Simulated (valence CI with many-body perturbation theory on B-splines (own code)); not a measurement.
The numbers below are computed, except where a source is named.
## Run record, Lr XXXI

Method: relativistic CI+MBPT: five valence electrons over a frozen Dirac-Fock core [Xe] 4f14, radial functions for each j: 7 s, 7 p, 8 d, 6 f, 4 g, 1 h, with the one-electron correlation potential Σ1 (screened to all orders), the two-electron term Σ2, the three-electron term Σ3, Breit, model QED; selected single and double excitations, second order for the rest (own B-spline code, finite nucleus).

Command, and the settings that its task file holds:

```sh
python run_cv.py task.json out
```

```
atom Lr  Z=103  mass_number=266  rms_radius_fm=5.9465
core [Xe] 4f14
valence 5d5
avg = 1
basis = M
breit = 1
cap = 40000
capref = 1200
cscale = 1
de = 0.0
dress = 0
eps = 2e-08
h = 0.27
hh = 1
l2 = 3
lcore = 6
maxit = 60
n2 = 5
natural = 1
nlev = 45
nno = [4, 4, 5, 4, 3, 1]
nroot = 26
nsp = [3, 3, 3, 2, 1, 0]
pt2 = 1
qed = 1
rpa = 1
s1 = 1
s2 = 1
s3 = 1
screen = 1
tol = 2e-05
```

Q: Roughly how long does this run take on one core of Arm Neoverse V2, and how much memory?

A: 4.9 min on 1 thread of Arm Neoverse V2, on a shared host, peak memory 1.4 GiB.

Log. The first blocks belong to the next ion, which gives the ionisation energy. Fields: 2J, parity (1 odd), roots, reference size, generating configurations, candidates as configurations/state functions, variational space P, stored matrix elements, Davidson steps; e2 is the range of second-order energies in hartree. The first line gives the box (bohr), its intervals, the orbitals and the steps of their self-consistent field. Window is the range of levels sought, series limit the energy at which the first omitted orbital would enter, core excitation an estimate of the first excitation out of the core, left out the lowest levels not solved, and shifts from estimates the range by which levels moved from their first estimate, all in cm⁻¹.

```
rmax 6.1 intervals 59 orbitals 59 references ['5d5', '5d4 5f', '5d4 6s', '5d4 6p', '5d3 5f2'] scf 5 t 1.5
2J=0 par=0 roots 2 ref 7 generators 4 cand 2416/4473 P 1226/2252 nnz 0 it 4
2J=0 par=0 roots 2 ref 7 generators 11 cand 9745/24788 P 1867/3686 nnz 2.1e+06 it 5
   second order: generators 16 cand 14733/38809 e2 -0.00003 -0.00001
reference levels 626, estimated 37, window 749669 1/cm; series limit 4235234, core excitation 1066624
2J=5 par=0 roots 10 ref 24 generators 14 cand 12967/429749 P 637/8000 nnz 1.3e+07 it 5
2J=5 par=0 roots 10 ref 24 generators 21 cand 18020/623207 P 1968/26791 nnz 1.3e+08 it 7
   second order: generators 40 cand 30164/1242943 e2 -0.00070 -0.00039
2J=7 par=0 roots 7 ref 20 generators 9 cand 12953/478428 P 507/7995 nnz 1.5e+07 it 4
2J=7 par=0 roots 7 ref 20 generators 15 cand 17258/656993 P 1502/24490 nnz 1.2e+08 it 8
   second order: generators 29 cand 26258/1170878 e2 -0.00080 -0.00058
2J=3 par=0 roots 7 ref 19 generators 10 cand 12911/325062 P 698/7992 nnz 1.4e+07 it 5
2J=3 par=0 roots 7 ref 19 generators 16 cand 18753/486270 P 2157/25909 nnz 1.2e+08 it 7
   second order: generators 32 cand 25622/758385 e2 -0.00039 -0.00024
2J=11 par=0 roots 3 ref 7 generators 7 cand 12641/423916 P 678/7982 nnz 1.4e+07 it 4
2J=11 par=0 roots 3 ref 7 generators 13 cand 14539/516101 P 1983/25720 nnz 1.3e+08 it 6
   second order: generators 22 cand 23387/1086484 e2 -0.00026 -0.00025
2J=9 par=0 roots 5 ref 14 generators 9 cand 12847/472839 P 558/8000 nnz 1.5e+07 it 6
2J=9 par=0 roots 5 ref 14 generators 14 cand 17109/657317 P 1586/24572 nnz 1.2e+08 it 8
   second order: generators 26 cand 23963/1165948 e2 -0.00069 -0.00044
2J=1 par=0 roots 4 ref 13 generators 9 cand 12629/174316 P 1179/7992 nnz 1.3e+07 it 5
2J=1 par=0 roots 4 ref 13 generators 15 cand 16401/231117 P 2883/21227 nnz 6.1e+07 it 6
   second order: generators 27 cand 24666/398340 e2 -0.00014 -0.00008
2J=13 par=0 roots 1 ref 3 generators 2 cand 7152/242346 P 663/7986 nnz 1.8e+07 it 4
2J=13 par=0 roots 1 ref 3 generators 6 cand 13207/423100 P 1537/18299 nnz 7.7e+07 it 5
   second order: generators 11 cand 16313/628765 e2 -0.00017 -0.00017
left out: unestimated 1312729, estimated none, shifts from estimates -262 to 9
operators 5.6
```

The Davidson iterations converged.

The last digits are not significant, and no measured levels were compared; by estimate large intervals hold to a few tenths of a per cent, small ones and those within an open d or f shell to about a per cent. Only levels of the ground parity were solved; by the run's estimate the other parity begins above the list, which can be wrong where configurations are misplaced.

```
Valence energy                            : -187.2499 hartree
Ionisation energy                         : 924.17 eV (NIST: 922 ± 4 eV (theoretical))
Reference configurations for the orbitals : 5d5, 5d4 5f, 5d4 6s, 5d4 6p, 5d3 5f2
Radial orbitals                           : 59
Box radius                                : 6.079 bohr
Largest variational space                 : 26791
Lowest levels                             : (5d3/2^4 5d5/2) J=5/2 0, (5d3/2^3 5d5/2^2) J=5/2 [a] 152710, (5d3/2^3 5d5/2^2) J=7/2 [a] 178650, (5d3/2^3 5d5/2^2) J=3/2 [a] 181930, (5d3/2^3 5d5/2^2) J=11/2 185130, (5d3/2^3 5d5/2^2) J=9/2 194500, (5d3/2^3 5d5/2^2) J=5/2 [b] 201640, (5d3/2^3 5d5/2^2) J=1/2 209180, (5d3/2^3 5d5/2^2) J=7/2 [b] 211070, (5d3/2^3 5d5/2^2) J=3/2 [b] 248610, (5d3/2^2 5d5/2^3) J=5/2 [a] 329290, (5d3/2^2 5d5/2^3) J=7/2 [a] 348880, (5d3/2^2 5d5/2^3) J=11/2 353200, (5d3/2^2 5d5/2^3) J=9/2 [a] 355980 cm⁻¹
```

Levels are named by their leading jj configuration (3d3/2^4 stands for four electrons in 3d with j = 3/2), which in mixed levels can hold well under half, so a name can repeat and another be missing. Letters in brackets count levels of one name in rising energy.
